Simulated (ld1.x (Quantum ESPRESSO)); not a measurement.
# Pt: excitation energies, all-electron against PAW

```
Element                 : Pt (Z = 78)
Generator               : ld1.x (Quantum ESPRESSO) 7.5
Type                    : PAW
Functional              : PBE
Relativity              : scalar-relativistic
Frozen core             : [Kr] 4d10 4f14
Valence charge          : 18
Reference configuration : 5s2 5p6 5d8 6s0 6p0 (charge +2)
Partial waves           : 5s (bound): rcut 1.20, rcutus 1.35 bohr; 6s (bound, empty): rcut 1.20, rcutus 1.35 bohr; 5p (bound): rcut 1.55, rcutus 1.95 bohr; 6p (bound, empty): rcut 1.55, rcutus 1.95 bohr; 5d (bound): rcut 1.15, rcutus 1.35 bohr; 5d channel at 1.85 Ry: rcut 1.15, rcutus 1.35 bohr
Local potential         : all-electron potential smoothed inside 1.35 bohr (lloc = -2)
Core correction         : a·sin(br)/r model core inside 1.15 bohr
Augmentation charge     : BESSEL, radius 1.15 bohr
```

Energies are relative to the spin-unpolarised reference configuration 5s2 5p6 5d8 6s0 6p0; without spin polarisation the order of configurations can differ from experiment.

Its overlap operator is not positive definite in a basis up to 400 Ry (lowest eigenvalue p -0.05), so the file is unfit for use: the generalised eigenproblem breaks down once the basis is large enough, and its test numbers describe a broken file.

```csv
valence configuration,charge,ΔE all-electron (eV),error AE − PS (meV)
5s2 5p6 5d9 6s1 6p0,0,-29.160,+6.8
5s2 5p6 5d9 6s0 6p0,+1,-19.966,+2.4
5s2 5p6 5d7 6s0 6p0,+3,32.217,-7.5
5s2 5p5 5d9 6s1 6p0,+1,32.991,-53
5s2 5p6 5d8 6s1 6p1,0,-22.592,+7.8
5s2 5p6 5d10 6s0 6p0,0,-29.177,+1.3
5s2 5p6 5d8 6s1 6p0,+1,-17.993,+6.9
```

Levels in the configuration 5s2 5p6 5d9 6s0 6p0:

```csv
level,all-electron (eV),pseudo (eV)
5s,-110.052,-110.055
5p,-64.304,-64.306
5d,-14.304,-14.303
```

The ghost test of this file was not conclusive.

Time and hardware: the calculation behind this took 4.1 s on one thread (processor not recorded).
